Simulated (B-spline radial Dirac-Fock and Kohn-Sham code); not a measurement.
**The Pm-like isoelectronic sequence (61 electrons), Z = 96 to 103**

Method: relaxed Dirac-Fock hole states (ΔSCF) with Breit and QED corrections and a finite nucleus. Computed with a radial atomic solver. Binding energies in eV, tabulated ground configurations ([Kr] 4d10 4f14 5s1 throughout). Correlation energy is missing from these numbers.

| ion | 3p1/2 | 3p3/2 | 4p3/2 | 4f5/2 | outermost level | NIST ionisation energy |
| --- | --- | --- | --- | --- | --- | --- |
| Cm³⁵⁺ | 7063.6 | 5957.9 | 2271.6 | 1552.2 | 1329.3 (5s) | 1340 ± 70 |
| Bk³⁶⁺ | 7321.4 | 6152.7 | 2365.8 | 1630.3 | 1393.3 (5s) | 1410 ± 70 |
| Cf³⁷⁺ | 7585.9 | 6351.0 | 2462.0 | 1710.2 | 1459.0 (5s) | 1470 ± 70 |
| Es³⁸⁺ | 7857.4 | 6552.8 | 2560.0 | 1791.8 | 1526.4 (5s) | 1530 ± 80 |
| Fm³⁹⁺ | ? | ? | ? | ? | ? | ? |
| Md⁴⁰⁺ | 8421.6 | 6966.7 | 2761.8 | 1960.4 | 1666.3 (5s) | 1660 ± 80 |
| No⁴¹⁺ | 8714.9 | 7178.9 | 2865.6 | 2047.2 | 1738.9 (5s) | 1730 ± 90 |
| Lr⁴²⁺ | 9015.9 | 7394.6 | 2971.4 | 2135.8 | 1813.2 (5s) | 1810 ± 90 |

Question: Fill in the row of Fm³⁹⁺.

Answer: 3p1/2 8135.9, 3p3/2 6758.0, 4p3/2 2659.9, 4f5/2 1875.2, outermost 1595.5 (5s), NIST 1600 ± 80 eV.

NIST's values are for the lowest levels; a dash marks a value that is missing or belongs to another shell. Their kind here: theoretical.
